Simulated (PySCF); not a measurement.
C2H9BN2, SMILES CN(C)BN. Atoms are numbered in the order given.

```xyz
14

B      0.0735     0.2078    -1.0751
H      0.5327    -0.4530    -1.9823
N     -0.4763     1.4730    -1.3897
H     -0.4867     1.8140    -2.3404
H     -0.8867     2.1192    -0.7285
N      0.1234    -0.3415     0.2350
C      0.7001    -1.6378     0.5028
C     -0.3791     0.3144     1.4173
H      1.5521    -1.5691     1.2088
H     -0.0391    -2.3292     0.9550
H      1.0641    -2.0878    -0.4306
H     -1.1653    -0.2875     1.9149
H      0.4222     0.4816     2.1643
H     -0.8161     1.2935     1.1764
```

The structure is a stationary point at r2SCAN-D4/def2-SVP. The structure was generated by enumeration, and PubChem lists no compound with its InChIKey, so it may never have been made. The values are those of a single conformer.

All values below come from PySCF with CAM-B3LYP/def2-TZVP.

ESP charges are fitted to the potential on shells at 1.4 to 2.0 van der Waals radii. Atomic charges (e):

| atom | Mulliken | ESP fit | IAO | meta-Löwdin | Löwdin |
|---|---|---|---|---|---|
| B1 | 0.08 | 0.23 | 0.15 | 0.07 | -0.69 |
| H2 | -0.04 | -0.08 | -0.02 | -0.02 | 0.06 |
| N3 | -0.51 | -1.02 | -0.60 | -0.50 | 0.00 |
| H4 | 0.23 | 0.41 | 0.27 | 0.24 | 0.18 |
| H5 | 0.21 | 0.39 | 0.26 | 0.22 | 0.16 |
| N6 | -0.09 | 0.19 | -0.27 | -0.19 | 0.17 |
| C7 | -0.28 | -0.56 | -0.28 | -0.21 | -0.29 |
| C8 | -0.27 | -0.40 | -0.28 | -0.21 | -0.29 |
| H9 | 0.11 | 0.15 | 0.12 | 0.09 | 0.11 |
| H10 | 0.11 | 0.15 | 0.12 | 0.09 | 0.11 |
| H11 | 0.13 | 0.16 | 0.15 | 0.12 | 0.13 |
| H12 | 0.12 | 0.12 | 0.13 | 0.10 | 0.11 |
| H13 | 0.12 | 0.12 | 0.13 | 0.10 | 0.11 |
| H14 | 0.09 | 0.14 | 0.13 | 0.10 | 0.12 |

**Question.** Give the Mayer and Wiberg (Löwdin basis) orders of the bonds. (The exact figures need the calculation; the answer reports its results.)

**Answer.** 
```csv
bond,Mayer,Wiberg
B1–H2,1.00,0.87
B1–N3,1.27,1.81
N3–H4,0.93,0.90
N3–H5,0.92,0.91
B1–N6,1.30,1.57
N6–C7,0.94,1.26
N6–C8,0.93,1.27
C7–H9,0.97,0.92
C7–H10,0.97,0.92
C7–H11,0.98,0.90
C8–H12,0.97,0.92
C8–H13,0.97,0.92
C8–H14,0.99,0.90
```
